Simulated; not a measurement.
Reactions of `[SiH3]NBS`.

Gas-phase electronic energies from the program, PBE0-D4/def2-TZVP geometries. CCSD(T)/CBS adds triple-zeta CCSD(T) − MP2 to the extrapolated MP2 energy (def2 sets, frozen cores). This one scheme is used for every species. Double bonds are as drawn, so ΔE can hold a change between cis and trans. def2 core potentials past Kr. For Mg, Sb, Sn outer-core shells are correlated without core-valence functions, which leaves a few kJ/mol of doubt a bond. One conformer a species, not always the lowest.

| reaction | HF/CBS(def2) (kJ/mol) |
| --- | --- |
| `[SiH3]NBS` + `C=C(S)Cl` → `C=C(Cl)S[SiH3]` + `NBS` | 2 |
| `[SiH3]NBS` + `C[O][Mg][O][SiH3]` → `[SiH3][O][Mg][O][SiH3]` + `CNBS` | -107 |
| `[SiH3]NBS` + CH₃OH → `CO[SiH3]` + `NBS` | -52 |
| `[SiH3]NBS` + `C/N=C(\N)O` → `N/C(O)=N\[SiH3]` + `CNBS` | -13 |
| `[SiH3]NBS` + `O[B](O)[SbH2]` → `OB(O)BS` + `[SiH3][NH][SbH2]` | 130 |
| `[SiH3]NBS` + H–F → `FBS` + `N[SiH3]` | -32 |
| `[SiH3]NBS` + `C[SiH](F)[SnH3]` → `C[SiH](F)BS` + `[SiH3][NH][SnH3]` | 143 |
| `[SiH3]NBS` + `NCC[SiH2]N` → `N[SiH2]CBS` + `NCN[SiH3]` | 109 |
| `[SiH3]NBS` + `CCOBO` → `CCOBS` + `OBN[SiH3]` | 8 |
| `[SiH3]NBS` + `CCBNC` → `CCBN[SiH3]` + `CNBS` | 3 |

Problem. Give the CCSD(T)/CBS values in the same order. (Estimate.)

Solution. Computed: -12, -107, -43, -8, 125, -10, 139, 101, 8, 7 kJ/mol.

Largest T1 diagnostic: 0.015, for `OB(O)BS`.

Wall times of runs on species here (2 to 15 atoms): PBE0-D4/def2-TZVP relaxation (28 runs), 0.76 s to 2.5 min each; PBE0-D4/def2-TZVP vibrational analysis (18 runs), 1.2 s to 3.2 min each. They ran on 2 to 4 threads of various AMD EPYC, Arm Neoverse and Intel Xeon processors (where recorded). Some hosts were shared with other jobs. The program was a development build.
